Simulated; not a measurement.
Species: Ds7+. Configuration: [Hg] 5f14 6p5 6d4 (not the ground configuration).

Method: scalar-relativistic Kohn-Sham, PBEsol, spin-polarised, spherical densities, finite nucleus; open shells are filled with parallel spins first (spin-orbit coupling, left out, can overturn this in heavy ions); Fermi nuclear charge, rms radius 6.05 fm (estimated from 0.836 A^(1/3) + 0.57 fm); computed with a radial shooting solver on a logarithmic mesh with Libxc functionals.

Energy parts (eV):
| part | energy |
|---|---|
| total | -1215022.23 |
| kinetic | 1582860.46 |
| electron-nucleus | -3206028.98 |
| Hartree | 425727.11 |
| exchange-correlation | -17580.81 |

Orbitals (lengths in bohr, moments of r in powers of bohr; <r^-3> diverges for s and p1/2; r(max) is where P^2 peaks):
orbital,occ.,eigenvalue (eV),<r^4>,r(max),<r^-3>,<r>
1s up,1,-182960.8,6.996e-08,0.005538,-,0.01016
1s down,1,-182960.7,6.996e-08,0.005538,-,0.01016
2s up,1,-36985.54,8.624e-06,0.03556,-,0.04263
2s down,1,-36985.29,8.624e-06,0.03556,-,0.04263
2p up,3,-28183.53,0.00001010,0.03265,106300,0.04256
2p down,3,-28183.28,0.00001010,0.03265,106300,0.04256
3s up,1,-9927.197,0.0003062,0.1026,-,0.1111
3s down,1,-9927.061,0.0003062,0.1026,-,0.1111
3p up,3,-7572.219,0.0004422,0.1106,27760,0.1202
3p down,3,-7572.080,0.0004422,0.1106,27760,0.1202
3d up,5,-6083.806,0.0003551,0.09151,2505,0.1107
3d down,5,-6083.612,0.0003551,0.09151,2505,0.1107
4s up,1,-2869.004,0.005741,0.2275,-,0.2371
4s down,1,-2868.762,0.005740,0.2275,-,0.2371
4p up,3,-2106.280,0.009142,0.2532,7991,0.2647
4p down,3,-2106.049,0.009140,0.2532,7991,0.2647
4d up,5,-1539.738,0.01113,0.2558,678.1,0.2734
4d down,5,-1539.476,0.01113,0.2558,678.1,0.2734
4f up,7,-1005.427,0.01026,0.2159,159.0,0.2601
4f down,7,-1005.178,0.01026,0.2159,159.0,0.2601
5s up,1,-797.2234,0.08436,0.4544,-,0.4697
5s down,1,-796.6902,0.08437,0.4544,-,0.4697
5p up,3,-544.5333,0.1525,0.5184,2251,0.5416
5p down,3,-544.0507,0.1523,0.5185,2251,0.5416
5d up,5,-340.1719,0.2661,0.5712,167.2,0.6132
5d down,5,-339.6248,0.2640,0.5713,167.4,0.6125
6s up,1,-214.6274,1.491,0.9091,-,0.9655
6s down,1,-212.2580,1.448,0.9052,-,0.9587
5f up,7,-152.7067,0.6938,0.6388,27.57,0.7451
5f down,7,-151.6121,0.6642,0.6380,27.93,0.7393
6p up,3,-146.9599,3.363,1.096,459.0,1.180
6p down,2,-143.1832,3.287,1.087,473.3,1.171
6d up,4,-92.3434,8.996,1.363,26.04,1.498
6d down,0,-87.8396,9.255,1.354,26.24,1.503

The highest occupied level is 6d up at -92.343 eV. Summed over all electrons, <r^2> = 38.31 bohr^2, which gives a Langevin (diamagnetic) susceptibility term of -30.3 x 10^-6 cm^3/mol. The density falls to 0.001 e/bohr^3 at r = 2.95 bohr. The electron density at the nucleus is 3.357e+07 e/bohr^3 (large components only).

Timing: the calculation behind this needed 0.4 s of wall time on one thread (processor not recorded).
